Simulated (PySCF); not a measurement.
PySCF input for Ge(F)(Cl)(NH2)2 (ClFGeH4N2), SMILES [NH2][Ge]([F])([NH2])[Cl], PBE/def2-TZVP. Coordinates come from a TPSSh-D3(BJ)/def2-SVP optimisation. One conformer was computed; it need not be the lowest.

```python
import numpy as np
from pyscf import gto, scf, dft, lo
from pyscf.data import radii
from pyscf.prop.polarizability import rks as pol

mol = gto.M(
    atom='''
    N    -1.59651274   -0.92121275   -0.50104626
    Ge   -0.03948379   -0.25237251    0.10230164
    N     1.32366712   -1.43810782   -0.06337804
    F    -0.10830385    0.05712777    1.81174076
    Cl    0.23982357    1.70873856   -0.78438229
    H    -1.57292649   -1.88338923   -0.83146757
    H    -2.16107828   -0.32308602   -1.09907777
    H     2.06015803   -1.29262296    0.62880814
    H     1.74498099   -1.47244291   -0.99211289
    ''',
    basis='def2-TZVP',
    charge=0,
    spin=0,
    max_memory=1600,
    verbose=4,
)
mf = dft.RKS(mol, xc='pbe').density_fit(auxbasis='def2-universal-jkfit')
mf.grids.level = 3
mf.conv_tol = 1e-10
mf.max_cycle = 100
mf.kernel()
mf.analyze()

dm = mf.make_rdm1()
dma, dmb = (dm[0], dm[1]) if dm.ndim == 3 else (dm / 2, dm / 2)
S, Zs, sl = mol.intor('int1e_ovlp'), mol.atom_charges(), mol.aoslice_by_atom()[:, 2:]
def atom_sum(d, blocks=sl):
    return np.array([d[p0:p1].sum() for p0, p1 in blocks])
pop = {'Mulliken': (atom_sum(np.diag(dma @ S)), atom_sum(np.diag(dmb @ S)))}
for name, c in (('lowdin', lo.orth_ao(mol, 'lowdin', pre_orth_ao=None)), ('meta_lowdin', lo.orth_ao(mol, 'meta_lowdin'))):
    c = S @ c
    pop[name] = (atom_sum(np.diag(c.T @ dma @ c)), atom_sum(np.diag(c.T @ dmb @ c)))
orbo = mf.mo_coeff[:, mf.mo_occ > 0]
c = S @ lo.vec_lowdin(lo.iao.iao(mol, orbo), S)
ref = lo.iao.reference_mol(mol).aoslice_by_atom()[:, 2:]
pop['IAO'] = (atom_sum(np.diag(c.T @ dma @ c), ref), atom_sum(np.diag(c.T @ dmb @ c), ref))
for name, (a, b) in pop.items():
    print(name, 'charges', (Zs - a - b).round(4), 'spin', (a - b).round(4))
PS, RS = (dma + dmb) @ S, (dma - dmb) @ S
mayer = np.array([[(PS[a:b, c:d] * PS[c:d, a:b].T + RS[a:b, c:d] * RS[c:d, a:b].T).sum() for c, d in sl] for a, b in sl])
c = S @ lo.orth_ao(mol, 'lowdin', pre_orth_ao=None)
wa, wb = c.T @ dma @ c, c.T @ dmb @ c
wiberg = np.array([[2 * (wa[a:b, e:f]**2 + wb[a:b, e:f]**2).sum() for e, f in sl] for a, b in sl])
for i in range(mol.natm):
    for j in range(i):
        if max(mayer[i, j], wiberg[i, j]) > 0.1:
            print(f'bond order {mol.atom_symbol(j)}{j + 1}-{mol.atom_symbol(i)}{i + 1}: Mayer {mayer[i, j]:.3f}, Wiberg (Lowdin) {wiberg[i, j]:.3f}')
# multipoles about the centre of nuclear charge
Zn = np.array([gto.charge(mol.atom_pure_symbol(i)) for i in range(mol.natm)])
O = Zn @ mol.atom_coords() / Zn.sum()
R = mol.atom_coords() - O
with mol.with_common_orig(O):
    r, rr = mol.intor('int1e_r'), mol.intor('int1e_rr').reshape(3, 3, mol.nao, mol.nao)
dip = (Zs @ R - np.einsum('xij,ij->x', r, dma + dmb)) * 2.541746473
q2 = np.einsum('a,ax,ay->xy', Zs, R, R) - np.einsum('xyij,ij->xy', rr, dma + dmb)
quad = (1.5 * q2 - 0.5 * np.trace(q2) * np.eye(3)) * 1.3450342
print('dipole / D', dip.round(4), 'traceless quadrupole (Buckingham) / D A', quad.round(4))
# charges fitted to the electrostatic potential on shells of 1.4 to 2.0 van der Waals radii
rv = radii.VDW[Zn]
leb = dft.LebedevGrid.MakeAngularGrid(50)[:, :3]
pts = np.vstack([p for s in (1.4, 1.6, 1.8, 2.0) for i in range(mol.natm) for p in [mol.atom_coord(i) + s * rv[i] * leb]
                 for p in [p[(np.linalg.norm(p[:, None] - mol.atom_coords(), axis=2) >= s * rv - 1e-6).all(1)]]])
A = 1 / np.linalg.norm(pts[:, None] - mol.atom_coords(), axis=2)
V = A @ Zs - np.hstack([np.einsum('gij,ij->g', mol.intor('int1e_grids', grids=p), dma + dmb) for p in np.array_split(pts, 40)])
n = mol.natm
esp = np.linalg.solve(np.block([[A.T @ A, np.ones((n, 1))], [np.ones((1, n)), np.zeros((1, 1))]]), np.r_[A.T @ V, mol.charge])[:n]
print('ESP charges', esp.round(4))
p = pol.Polarizability(mf)
p.max_cycle_cphf = 60
try:
    alpha = p.polarizability()
except RuntimeError as err:
    print('polarisability failed:', err)
```

Program output:

```
[...]
MO #123 energy= 2.13583652666566   occ= 0
MO #124 energy= 2.15951394479273   occ= 0
MO #125 energy= 2.16444054131859   occ= 0
MO #126 energy= 2.17596447858559   occ= 0
MO #127 energy= 2.21280340556957   occ= 0
MO #128 energy= 2.21826899318925   occ= 0
MO #129 energy= 2.25549854807726   occ= 0
MO #130 energy= 2.28471156401992   occ= 0
MO #131 energy= 2.30285500325943   occ= 0
MO #132 energy= 2.3260485014128    occ= 0
MO #133 energy= 2.33409947024484   occ= 0
MO #134 energy= 2.36214040149883   occ= 0
MO #135 energy= 2.39146494338712   occ= 0
MO #136 energy= 2.42143827335209   occ= 0
MO #137 energy= 2.43990367930389   occ= 0
MO #138 energy= 2.48096158907182   occ= 0
MO #139 energy= 2.48818331234003   occ= 0
MO #140 energy= 2.58046122948868   occ= 0
MO #141 energy= 2.65039006191314   occ= 0
MO #142 energy= 2.66462217339357   occ= 0
MO #143 energy= 2.71741864008183   occ= 0
MO #144 energy= 2.76916686797907   occ= 0
MO #145 energy= 2.80455791475949   occ= 0
MO #146 energy= 2.84604095717653   occ= 0
MO #147 energy= 2.8958125053597    occ= 0
MO #148 energy= 2.97829227857382   occ= 0
MO #149 energy= 3.02289659010011   occ= 0
MO #150 energy= 3.12818531845729   occ= 0
MO #151 energy= 3.14906868185009   occ= 0
MO #152 energy= 3.27681000403399   occ= 0
MO #153 energy= 3.29225408277934   occ= 0
MO #154 energy= 3.38352480595119   occ= 0
MO #155 energy= 3.89676978702809   occ= 0
MO #156 energy= 3.93679670849181   occ= 0
MO #157 energy= 4.01234424438467   occ= 0
MO #158 energy= 4.02976610028915   occ= 0
MO #159 energy= 4.09212089028942   occ= 0
MO #160 energy= 4.14830351304079   occ= 0
MO #161 energy= 4.16701903449118   occ= 0
MO #162 energy= 4.19081473793576   occ= 0
MO #163 energy= 4.2149937355019    occ= 0
MO #164 energy= 4.28894992626986   occ= 0
MO #165 energy= 4.32911958594034   occ= 0
MO #166 energy= 4.54549327808582   occ= 0
MO #167 energy= 4.58921319485614   occ= 0
MO #168 energy= 4.59265369060604   occ= 0
MO #169 energy= 4.61356856041311   occ= 0
MO #170 energy= 4.64480549094847   occ= 0
MO #171 energy= 4.69853608642223   occ= 0
MO #172 energy= 4.74311853083399   occ= 0
MO #173 energy= 4.81227836989707   occ= 0
MO #174 energy= 4.83124946939094   occ= 0
MO #175 energy= 4.85847194904844   occ= 0
MO #176 energy= 4.91028547474556   occ= 0
MO #177 energy= 4.98316099013086   occ= 0
MO #178 energy= 5.15340439081716   occ= 0
MO #179 energy= 5.19070732053632   occ= 0
MO #180 energy= 5.23730076603618   occ= 0
MO #181 energy= 5.5105464973352    occ= 0
MO #182 energy= 5.55389647490194   occ= 0
MO #183 energy= 6.16690686348461   occ= 0
MO #184 energy= 6.75543066622374   occ= 0
MO #185 energy= 6.75797589012633   occ= 0
MO #186 energy= 6.7640558942631    occ= 0
MO #187 energy= 6.77083044213348   occ= 0
MO #188 energy= 6.80376802184659   occ= 0
MO #189 energy= 6.81702683691443   occ= 0
MO #190 energy= 6.84372278119409   occ= 0
MO #191 energy= 8.17297560410236   occ= 0
MO #192 energy= 8.17575818400939   occ= 0
MO #193 energy= 8.40567956486467   occ= 0
MO #194 energy= 8.43855394908868   occ= 0
MO #195 energy= 8.73646088161999   occ= 0
MO #196 energy= 10.5391306517955   occ= 0
MO #197 energy= 10.5480251363424   occ= 0
MO #198 energy= 10.8205548837949   occ= 0
MO #199 energy= 24.8479770125444   occ= 0
MO #200 energy= 31.3734945835396   occ= 0
MO #201 energy= 31.4404200672352   occ= 0
MO #202 energy= 56.5347440765561   occ= 0
 ** Mulliken pop on meta-lowdin orthogonal AOs  **
 ** Mulliken pop  **
pop of  0 N 1s            1.99989
pop of  0 N 2s            1.35654
pop of  0 N 3s            0.00282
pop of  0 N 4s            0.00181
pop of  0 N 5s            0.00013
pop of  0 N 2px           1.43269
pop of  0 N 2py           1.24522
pop of  0 N 2pz           1.60500
pop of  0 N 3px           0.00912
pop of  0 N 3py           0.00176
pop of  0 N 3pz           0.01421
pop of  0 N 4px           0.00107
pop of  0 N 4py           0.00065
pop of  0 N 4pz           0.00073
pop of  0 N 3dxy          0.00078
pop of  0 N 3dyz          0.00168
pop of  0 N 3dz^2         0.00148
pop of  0 N 3dxz          0.00235
pop of  0 N 3dx2-y2       0.00116
pop of  0 N 4dxy          0.00017
pop of  0 N 4dyz          0.00005
pop of  0 N 4dz^2         0.00023
pop of  0 N 4dxz          0.00025
pop of  0 N 4dx2-y2       0.00015
pop of  0 N 4f-3          0.00038
pop of  0 N 4f-2          0.00040
pop of  0 N 4f-1          0.00010
pop of  0 N 4f+0          0.00028
pop of  0 N 4f+1          0.00026
pop of  0 N 4f+2          0.00031
pop of  0 N 4f+3          0.00005
pop of  1 Ge 1s           1.99998
pop of  1 Ge 2s           1.99964
pop of  1 Ge 3s           1.99888
pop of  1 Ge 4s           0.97546
pop of  1 Ge 5s           0.00858
pop of  1 Ge 6s           0.00107
pop of  1 Ge 2px          1.99995
pop of  1 Ge 2py          1.99995
pop of  1 Ge 2pz          1.99995
pop of  1 Ge 3px          1.99977
pop of  1 Ge 3py          1.99976
pop of  1 Ge 3pz          1.99976
pop of  1 Ge 4px          0.63179
pop of  1 Ge 4py          0.59733
pop of  1 Ge 4pz          0.51865
pop of  1 Ge 5px          0.00903
pop of  1 Ge 5py          0.01541
pop of  1 Ge 5pz          0.01404
pop of  1 Ge 6px          0.00014
pop of  1 Ge 6py          0.00031
pop of  1 Ge 6pz          0.00017
pop of  1 Ge 3dxy         1.99878
pop of  1 Ge 3dyz         1.99922
pop of  1 Ge 3dz^2        1.99899
pop of  1 Ge 3dxz         1.99920
pop of  1 Ge 3dx2-y2      1.99904
pop of  1 Ge 4dxy         0.00516
pop of  1 Ge 4dyz         0.00677
pop of  1 Ge 4dz^2        0.00741
pop of  1 Ge 4dxz         0.00765
pop of  1 Ge 4dx2-y2      0.00765
pop of  1 Ge 5dxy         0.00133
pop of  1 Ge 5dyz         0.00270
pop of  1 Ge 5dz^2        0.00229
pop of  1 Ge 5dxz         0.00375
pop of  1 Ge 5dx2-y2      0.00311
pop of  1 Ge 6dxy         0.00047
pop of  1 Ge 6dyz         0.00067
pop of  1 Ge 6dz^2        0.00082
pop of  1 Ge 6dxz         0.00070
pop of  1 Ge 6dx2-y2      0.00096
pop of  1 Ge 4f-3         0.00085
pop of  1 Ge 4f-2         0.00061
pop of  1 Ge 4f-1         0.00174
pop of  1 Ge 4f+0         0.00114
pop of  1 Ge 4f+1         0.00167
pop of  1 Ge 4f+2         0.00033
pop of  1 Ge 4f+3         0.00129
pop of  2 N 1s            1.99989
pop of  2 N 2s            1.38952
pop of  2 N 3s            0.00315
pop of  2 N 4s            0.00183
pop of  2 N 5s            0.00013
pop of  2 N 2px           1.35389
pop of  2 N 2py           1.64962
pop of  2 N 2pz           1.24517
pop of  2 N 3px           0.00318
pop of  2 N 3py           0.01922
pop of  2 N 3pz           0.00207
pop of  2 N 4px           0.00056
pop of  2 N 4py           0.00119
pop of  2 N 4pz           0.00052
pop of  2 N 3dxy          0.00242
pop of  2 N 3dyz          0.00140
pop of  2 N 3dz^2         0.00140
pop of  2 N 3dxz          0.00125
pop of  2 N 3dx2-y2       0.00168
pop of  2 N 4dxy          0.00026
pop of  2 N 4dyz          0.00022
pop of  2 N 4dz^2         0.00007
pop of  2 N 4dxz          0.00010
pop of  2 N 4dx2-y2       0.00013
pop of  2 N 4f-3          0.00022
pop of  2 N 4f-2          0.00007
pop of  2 N 4f-1          0.00007
pop of  2 N 4f+0          0.00022
pop of  2 N 4f+1          0.00062
pop of  2 N 4f+2          0.00015
pop of  2 N 4f+3          0.00023
pop of  3 F 1s            1.99995
pop of  3 F 2s            1.87870
pop of  3 F 3s            0.00316
pop of  3 F 4s            0.00050
pop of  3 F 5s            0.00004
pop of  3 F 2px           1.93618
pop of  3 F 2py           1.92795
pop of  3 F 2pz           1.72616
pop of  3 F 3px           0.00236
pop of  3 F 3py           0.00197
pop of  3 F 3pz           0.00077
pop of  3 F 4px           0.00009
pop of  3 F 4py           0.00013
pop of  3 F 4pz           0.00060
pop of  3 F 3dxy          0.00006
pop of  3 F 3dyz          0.00138
pop of  3 F 3dz^2         0.00281
pop of  3 F 3dxz          0.00120
pop of  3 F 3dx2-y2       0.00007
pop of  3 F 4dxy          0.00001
pop of  3 F 4dyz          0.00021
pop of  3 F 4dz^2         0.00051
pop of  3 F 4dxz          0.00017
pop of  3 F 4dx2-y2       0.00001
pop of  3 F 4f-3          0.00000
pop of  3 F 4f-2          0.00000
pop of  3 F 4f-1          0.00005
pop of  3 F 4f+0          0.00009
pop of  3 F 4f+1          0.00004
pop of  3 F 4f+2          0.00000
pop of  3 F 4f+3          0.00000
pop of  4 Cl 1s           1.99999
pop of  4 Cl 2s           1.99963
pop of  4 Cl 3s           1.88790
pop of  4 Cl 4s           0.00189
pop of  4 Cl 5s           0.00022
pop of  4 Cl 2px          1.99989
pop of  4 Cl 2py          1.99987
pop of  4 Cl 2pz          1.99989
pop of  4 Cl 3px          1.92987
pop of  4 Cl 3py          1.61048
pop of  4 Cl 3pz          1.86276
pop of  4 Cl 4px          0.00105
pop of  4 Cl 4py          0.00167
pop of  4 Cl 4pz          0.00100
pop of  4 Cl 5px          0.00014
pop of  4 Cl 5py          0.00048
pop of  4 Cl 5pz          0.00020
pop of  4 Cl 6px          0.00011
pop of  4 Cl 6py          0.00007
pop of  4 Cl 6pz          0.00010
pop of  4 Cl 3dxy         0.00290
pop of  4 Cl 3dyz         0.00510
pop of  4 Cl 3dz^2        0.00182
pop of  4 Cl 3dxz         0.00052
pop of  4 Cl 3dx2-y2      0.00489
pop of  4 Cl 4dxy         0.00027
pop of  4 Cl 4dyz         0.00030
pop of  4 Cl 4dz^2        0.00018
pop of  4 Cl 4dxz         0.00005
pop of  4 Cl 4dx2-y2      0.00029
pop of  4 Cl 4f-3         0.00025
pop of  4 Cl 4f-2         0.00011
pop of  4 Cl 4f-1         0.00020
pop of  4 Cl 4f+0         0.00015
pop of  4 Cl 4f+1         0.00001
pop of  4 Cl 4f+2         0.00030
pop of  4 Cl 4f+3         0.00018
pop of  5 H 1s            0.73973
pop of  5 H 2s            0.00545
pop of  5 H 3s            0.00405
pop of  5 H 2px           0.00073
pop of  5 H 2py           0.00058
pop of  5 H 2pz           0.00118
pop of  6 H 1s            0.73879
pop of  6 H 2s            0.00570
pop of  6 H 3s            0.00412
pop of  6 H 2px           0.00090
pop of  6 H 2py           0.00031
pop of  6 H 2pz           0.00122
pop of  7 H 1s            0.74133
pop of  7 H 2s            0.00566
pop of  7 H 3s            0.00396
pop of  7 H 2px           0.00055
pop of  7 H 2py           0.00146
pop of  7 H 2pz           0.00048
pop of  8 H 1s            0.74615
pop of  8 H 2s            0.00524
pop of  8 H 3s            0.00387
pop of  8 H 2px           0.00046
pop of  8 H 2py           0.00157
pop of  8 H 2pz           0.00055
 [note: PySCF takes these on meta-Lowdin orbitals]
 ** Mulliken atomic charges  **
charge of    0N =     -0.68171
charge of    1Ge =      1.17611
charge of    2N =     -0.68043
charge of    3F =     -0.48519
charge of    4Cl =     -0.31471
charge of    5H =      0.24827
charge of    6H =      0.24896
charge of    7H =      0.24655
charge of    8H =      0.24216
Dipole moment(X, Y, Z, Debye):  0.65802, -1.88860, -2.52486
Mulliken charges [-0.5607  0.779  -0.557  -0.3303 -0.2998  0.243   0.2433  0.246   0.2365] spin [0. 0. 0. 0. 0. 0. 0. 0. 0.]
lowdin charges [-0.3085 -0.0043 -0.3172 -0.1118  0.0955  0.1623  0.1598  0.1647  0.1595] spin [0. 0. 0. 0. 0. 0. 0. 0. 0.]
meta_lowdin charges [-0.6817  1.1761 -0.6804 -0.4852 -0.3147  0.2483  0.249   0.2465  0.2422] spin [0. 0. 0. 0. 0. 0. 0. 0. 0.]
IAO charges [-0.7984  1.3003 -0.7955 -0.5039 -0.3214  0.2816  0.2825  0.2796  0.2751] spin [0. 0. 0. 0. 0. 0. 0. 0. 0.]
bond order N1-Ge2: Mayer 1.116, Wiberg (Lowdin) 1.457
bond order Ge2-N3: Mayer 1.107, Wiberg (Lowdin) 1.429
bond order Ge2-F4: Mayer 1.040, Wiberg (Lowdin) 1.481
bond order Ge2-Cl5: Mayer 1.018, Wiberg (Lowdin) 1.619
bond order N1-H6: Mayer 0.908, Wiberg (Lowdin) 0.958
bond order N1-H7: Mayer 0.908, Wiberg (Lowdin) 0.961
bond order N3-H8: Mayer 0.912, Wiberg (Lowdin) 0.956
bond order N3-H9: Mayer 0.911, Wiberg (Lowdin) 0.961
dipole / D [ 0.658  -1.8886 -2.5249] traceless quadrupole (Buckingham) / D A [[ 7.1512 -1.8453  4.7168]
 [-1.8453 -3.5605  3.9482]
 [ 4.7168  3.9482 -3.5907]]
ESP charges [-0.7774  0.681  -0.7751 -0.2518 -0.2168  0.3546  0.3278  0.3416  0.3161]
Isotropic polarizability 56.0175310882
Polarizability anisotropy 13.5052393822
```

The run converged.
